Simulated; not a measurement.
Values are calculated unless marked as measured or tabulated.
All-electron atom: neutral cadmium in [Kr] 4d10 5s1 4f1 (not the ground configuration).

Code: a radial shooting solver on a logarithmic mesh with Libxc functionals. Model: Dirac Kohn-Sham, LDA (Slater exchange, Perdew-Wang correlation), spin-unpolarised, spherical densities, finite nucleus; open shells fill j = l - 1/2 first; Fermi nuclear charge, rms radius 4.6087 fm.

Energy parts (hartree):
total: -5590.54406
kinetic: 5860.47743
electron-nucleus: -13556.48067
Hartree: 2254.83152
exchange-correlation: -149.37234

Orbitals (lengths in bohr, moments of r in powers of bohr):
orbital  occ.  eigenvalue (hartree)      <r>    <1/r>      <r^4>  small-component weight
1s1/2       2             -973.2333  0.03043    50.59  4.078e-06                3.09e-02
2s1/2       2             -144.7073   0.1314    11.68  0.0007184                6.50e-03
2p1/2       2             -134.8173   0.1113    11.67  0.0004656                6.52e-03
2p3/2       4             -127.7549   0.1164    10.93  0.0005400                6.25e-03
3s1/2       2             -27.16744   0.3587    4.098    0.03326                1.84e-03
3p1/2       2             -23.19755   0.3499    4.008    0.03265                1.79e-03
3p3/2       4             -21.93634   0.3609    3.828    0.03674                1.72e-03
3d3/2       4             -14.88110   0.3329    3.670    0.03255                1.60e-03
3d5/2       6             -14.62453   0.3364    3.623    0.03379                1.58e-03
4s1/2       2              -4.15169   0.8787    1.586      1.157                4.82e-04
4p1/2       2              -2.87526   0.9385    1.464      1.612                4.22e-04
4p3/2       4              -2.65853   0.9701    1.405      1.848                3.99e-04
4d3/2       4              -0.71520    1.264    1.071      7.495                2.47e-04
4d5/2       6              -0.68907    1.283    1.055      8.016                2.41e-04
5s1/2       1              -0.43143    2.623   0.4883      96.79                5.71e-05
5p1/2       0              -0.22655    3.318   0.3820      269.2                3.47e-05
5p3/2       0              -0.21348    3.436   0.3678      309.4                3.24e-05
6s1/2       0              -0.07769    7.952   0.1605       8141                7.57e-06
4f5/2       1              -0.01615    17.48  0.06307     150800                8.53e-07
4f7/2       0              -0.01615    17.48  0.06307     150800                8.53e-07

The highest occupied level is 4f5/2 at -0.440 eV. The configuration is held as typed, so some empty levels lie below it. The density falls to 0.001 e/bohr^3 at r = 3.85 bohr. The electron density at the nucleus is 1.588e+05 e/bohr^3.

Run on one thread of a shared host, so times are rough (Intel(R) Xeon(R) Platinum 8375C CPU @ 2.90GHz): 0.14 s of CPU time, 0.14 s wall, 15 iterations on 2440 mesh points.
